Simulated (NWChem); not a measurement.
```tsv
	SMILES	formula	geometry optimised at
A	O=C1C=COC1	C4H4O2	PBE0/def2-SVP
B	C#CC1OCO1	C4H4O2	PBE0/def2-SVP
C	C=[SiH2]	CH4Si	PBE0-D3(BJ)/def2-TZVP
D	O=C[SiH](F)F	CH2F2OSi	PBE-D3(BJ)/def2-SVP
```

Rank by solvation free energy in water, lowest first, as NWChem gives it at PBE0/def2-SVP with SMD on gas-phase geometries. Flexible species stand in one conformer each, which need not be the lowest.

A (-6.0 kcal/mol), B (-4.6 kcal/mol), D (-1.1 kcal/mol), C (1.4 kcal/mol)
